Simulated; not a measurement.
`C#[C][Al]([OH])[OH]` and `C=[CH][Al]([OH])[OH]` differ in one atom or group.

PBE0-D4/def2-TZVP geometries, multiplicity 1. Each molecule was computed in one conformer, which needn't be the lowest.

```json
{"property": "LUMO energy (ωB97M-V/def2-TZVPP) / eV", "`C#[C][Al]([OH])[OH]`": "1.19"}
{"property": "size of the dipole moment (B3LYP/def2-TZVPP) / D", "`C#[C][Al]([OH])[OH]`": "1.30"}
{"property": "LUMO energy (B3LYP/def2-TZVPP) / eV", "`C#[C][Al]([OH])[OH]`": "-0.86"}
{"property": "size of the dipole moment (PBE/def2-TZVPP) / D", "`C#[C][Al]([OH])[OH]`": "1.22"}
{"property": "HOMO–LUMO gap (PBE/def2-TZVPP) / eV", "`C#[C][Al]([OH])[OH]`": "5.56"}
{"property": "HOMO energy (PBE/def2-TZVPP) / eV", "`C#[C][Al]([OH])[OH]`": "-7.06"}
```

Give the same properties after the change, and the shifts. (Best estimate.)

The calculation gave: 
```tsv
property	`C=[CH][Al]([OH])[OH]`	shift
LUMO energy (ωB97M-V/def2-TZVPP) / eV	1.15	-0.04
size of the dipole moment (B3LYP/def2-TZVPP) / D	1.42	0.12
LUMO energy (B3LYP/def2-TZVPP) / eV	-1.03	-0.17
size of the dipole moment (PBE/def2-TZVPP) / D	1.34	0.12
HOMO–LUMO gap (PBE/def2-TZVPP) / eV	5.20	-0.36
HOMO energy (PBE/def2-TZVPP) / eV	-6.95	0.11
```

With PBE0 the HOMO rises by 0.21 eV and the LUMO falls by 0.17 eV, so the gap narrows by about 0.38 eV. PBE moves the HOMO by 0.11 eV and ωB97M-V by 0.24 eV. Dipoles are sizes alone; their direction can turn.

B3LYP here is the variant with VWN-RPA as its local correlation; programs differ in this.

Positive LUMOs are unbound, so they and the gaps depend on the basis.

Wall times of runs on species here (8 to 10 atoms): PBE0-D4/def2-TZVPP single point (2 runs), 2.5 to 3.2 s each on 2 to 4 threads; B97M-V/def2-TZVPP single point, 8.5 s on 2 threads; wB97M-V/def2-TZVPP single point (2 runs), 10 to 11 s each on 2 to 4 threads; PBE0-D4/def2-TZVP relaxation (2 runs), 22 to 27 s each on 2 to 4 threads; PBE0-D4/def2-TZVP vibrational analysis, 2.2 min on 2 threads. They ran on Arm Neoverse V1 or Intel Xeon Platinum 8259CL. The hosts were shared, and the program was a development build.
